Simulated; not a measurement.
Input (HSE06/def2-TZVPD):

Input:
```yaml
crystal:
  periodic: [false, false, false]
  atoms:
    - {symbol: Hf, position_ang: [0.00000000, -0.00000000, 0.00000000]}
    - {symbol: F, position_ang: [1.89646118, -0.21731765, -0.11965424]}
    - {symbol: F, position_ang: [-0.91429806, -0.45298493, 1.61770603]}
    - {symbol: F, position_ang: [-0.98216312, 0.67030258, -1.49805179]}
basis:
  gaussian:
    orbitals: def2-TZVPD
hamiltonian:
  xc: {name: HSE06}
magnetization: {spin_polarized: true, initial_magnetization: 1}
output: {forces: true}
```

End of the output:

```
WARN dft: RAYON_NUM_THREADS=1 ignored (pool sized by the plan → 1); use --threads N
Functional definition: HSE06
integrals: 0.09 GiB planned
1030 factors; their error is unknown
integrals: 0.12 GiB planned
63 factors; integrals over basis functions are off by at most 4.6e-5 eV
mean field: 0.89 GiB planned
mean field evaluation 1: about -9452.0071 eV, gradient 4.7e1 eV
mean field evaluation 2: about -9413.5451 eV, gradient 1.2e2 eV
mean field evaluation 4: about -9458.5617 eV, gradient 2.3e0 eV
mean field evaluation 8: about -9458.6201 eV, gradient 2.3e-2 eV
mean field evaluation 16: about -9458.6201 eV, gradient 4.2e-6 eV
mean field -9458.62005809 eV, -347.5978758518 hartree, gradient 4.2e-6 eV, S^2 0.751542; 0 other end points of the search recorded, 0 dependent functions left out
the calculation of the forces begins
reference -9458.62011821 eV, -347.5978780611 hartree; 20, 19 occupied and 143, 144 virtual orbitals, 1030 factors
Total energy: -9458.62011821 eV, -347.5978780611 hartree
Atom 0 at     0.000000    -0.000000     0.000000 Å, force     0.000186    -0.000021    -0.000012 eV/Å
Atom 1 at     1.896461    -0.217318    -0.119654 Å, force    -0.275748     0.031598     0.017398 eV/Å
Atom 2 at    -0.914298    -0.452985     1.617706 Å, force     0.132846     0.065905    -0.235293 eV/Å
Atom 3 at    -0.982163     0.670303    -1.498052 Å, force     0.142717    -0.097482     0.217906 eV/Å
Dipole moment:    -0.000001     0.000000     0.000000 e Å
```
